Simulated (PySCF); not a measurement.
Isomers C5H11N3Si:

A. SMILES Cc1ncnn1[SiH](C)C
B. `n1cc(C)nn1[SiH](C)C`
C. SMILES CC(C)n1ncc([SiH3])n1
D. SMILES Cc1nncn1[SiH](C)C
E. SMILES Cc1cnnn1[SiH](C)C
F. `InChI=1S/C5H11N3Si/c1-3-8-4(2)5(9)6-7-8/h3H2,1-2,9H3`

Spectrum 1. $^{1}$H NMR (400 MHz, computed): δ 7.68 (s, 1H), 5.55 (sept, 1H), 2.57 (s, 3H), 0.50 (d, 6H). $^{13}$C{$^{1}$H} NMR (computed): δ 151.1 (C), 140.6 (CH), 13.1 (CH3), -1.3 (CH3).

Spectrum 2. $^{1}$H NMR (400 MHz, computed): δ 4.59 (s, 3H), 4.41 (q, 2H), 2.49 (s, 3H), 1.39 (t, 3H). $^{13}$C{$^{1}$H} NMR (computed): δ 145.4 (C), 137.4 (C), 44.2 (CH2), 18.4 (CH3), 11.2 (CH3).

Spectrum 3. $^{1}$H NMR (400 MHz, computed): δ 7.91 (s, 1H), 5.44 (sept, 1H), 2.60 (s, 3H), 0.50 (d, 6H). $^{13}$C{$^{1}$H} NMR (computed): δ 162.7 (C), 158.1 (CH), 15.6 (CH3), -0.9 (CH3).

Spectrum 4. $^{1}$H NMR (400 MHz, computed): δ 7.75 (s, 1H), 5.36 (sept, 1H), 2.56 (s, 3H), 0.43 (d, 6H). $^{13}$C{$^{1}$H} NMR (computed): δ 154.5 (C), 146.6 (CH), 15.1 (CH3), 0.1 (CH3).

Spectrum 5. $^{1}$H NMR (400 MHz, computed): δ 7.87 (s, 1H), 4.89 (sept, 1H), 4.51 (s, 3H), 1.60 (d, 6H). $^{13}$C{$^{1}$H} NMR (computed): δ 147.6 (CH), 137.4 (C), 57.9 (CH), 25.4 (CH3).

Spectrum 6. $^{1}$H NMR (400 MHz, computed): δ 7.51 (s, 1H), 5.49 (sept, 1H), 2.50 (s, 3H), 0.58 (d, 6H). $^{13}$C{$^{1}$H} NMR (computed): δ 143.6 (C), 136.6 (CH), 12.1 (CH3), -0.7 (CH3).

Theory: GFN2-xTB geometry, NMR shieldings at PBE0/pcSseg-1/GIAO, in PySCF (in vacuum, one conformer, non-relativistic, equivalent nuclei averaged).

Shifts are taken against calculated references (same method and geometry level): $^{1}$H, $^{13}$C vs TMS. Where no couplings were computed, multiplicities follow the n + 1 count of equivalent neighbours, and m marks all less simple cases (inequivalent or close neighbours, rings, F or P nearby). Shifts are as computed. Against solution values, carbons near 30 ppm lie about +3 ppm off and those near 130 ppm about +5 ppm. Of 1211 compounds with measured shifts, 218 miss one by over three times the rms of a fit or turn the order of signals round; such compounds aren't used in these exercises.

Which spectrum belongs to which compound?

Results:

1–B, 2–F, 3–A, 4–D, 5–C, 6–E.

- Spectrum 1 (B): 4 $^{13}$C signals; δC 140.6 is an aromatic CH next to a ring nitrogen; δC 13.1 is a methyl carbon on an aromatic ring.
- Spectrum 2 (F): 5 $^{13}$C signals; δC 44.2 is an sp3 CH2 bonded to N; δC 18.4 is a methyl carbon.
- Spectrum 3 (A): 4 $^{13}$C signals; δC 15.6 is a methyl carbon on an aromatic ring; δC -0.9 is a methyl carbon bonded to Si.
- Spectrum 4 (D): 4 $^{13}$C signals; δC 15.1 is a methyl carbon on an aromatic ring; δC 0.1 is a methyl carbon bonded to Si.
- Spectrum 5 (C): 4 $^{13}$C signals; δC 147.6 is an aromatic CH next to a ring nitrogen; δC 57.9 is an sp3 CH bonded to N.
- Spectrum 6 (E): 4 $^{13}$C signals; δC 12.1 is a methyl carbon on an aromatic ring; δC -0.7 is a methyl carbon bonded to Si.

Time and hardware: 6 timed runs behind this (PBE0/pcSseg-1 NMR shielding; inputs of 20 atoms) took 72 s to 2.5 min of wall time each (median 2.1 min), on one thread of Arm Neoverse N1 (where recorded). Some hosts were shared, so the times are rough.
